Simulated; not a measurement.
A made-up structure of C2H5NSi, singlet:

```xyz
9
angstrom
Si -0.5053 1.1651 0.1811
C 0.2113 -0.3891 -0.5698
C 0.7324 -1.4938 0.2177
N -0.4143 -1.7627 -0.1737
H -1.7732 1.5438 -0.4967
H -0.7657 0.9284 1.6251
H 0.4589 2.2893 0.0301
H 0.5268 -0.3401 -1.6128
H 0.5186 0.6040 -0.3623
```

It is relaxed with PBE-D4/def2-SVP and then PBE0-D4/def2-TZVP. Atoms count as bonded within 1.22 times the sum of their covalent radii (H–H: 0.88 Å). The end point is not checked to be a true minimum.

(1) Does its bonding change? (A judgement: the text doesn't fix the answer.)

Answers

(1) By the calculation: Yes. Formed: none; broken: Si1–H9, C2–C3.

Where it ends: The first stage lowers the energy by 5.88 eV in 18 steps. It ends as C₂H₅NSi ([C][N][CH2][SiH3]):
```json
{"atom": "Si1", "x (Å)": "-0.6662", "y (Å)": "1.2704", "z (Å)": "0.1822"}
{"atom": "C2", "x (Å)": "0.5174", "y (Å)": "-0.0254", "z (Å)": "-0.5500"}
{"atom": "C3", "x (Å)": "-0.2005", "y (Å)": "-2.3958", "z (Å)": "0.1546"}
{"atom": "N4", "x (Å)": "0.1464", "y (Å)": "-1.3342", "z (Å)": "-0.1791"}
{"atom": "H5", "x (Å)": "-2.0370", "y (Å)": "1.0186", "z (Å)": "-0.3227"}
{"atom": "H6", "x (Å)": "-0.6355", "y (Å)": "1.1773", "z (Å)": "1.6613"}
{"atom": "H7", "x (Å)": "-0.1927", "y (Å)": "2.6073", "z (Å)": "-0.2593"}
{"atom": "H8", "x (Å)": "0.5207", "y (Å)": "0.0542", "z (Å)": "-1.6409"}
{"atom": "H9", "x (Å)": "1.5370", "y (Å)": "0.1724", "z (Å)": "-0.2072"}
```

Labels in which every atom is bracketed show which atoms are joined, not bond orders.

For scale, one of the runs: PBE0-D4/def2-TZVP relaxation, 160 basis functions, launched by `dft run in.yaml --threads 2 --pin off --events-out ev --progress --plain --max-ram 4352MiB`. Hardware: 2 CPU threads of an Arm Neoverse V2, shared host. Wall time about 24 s.
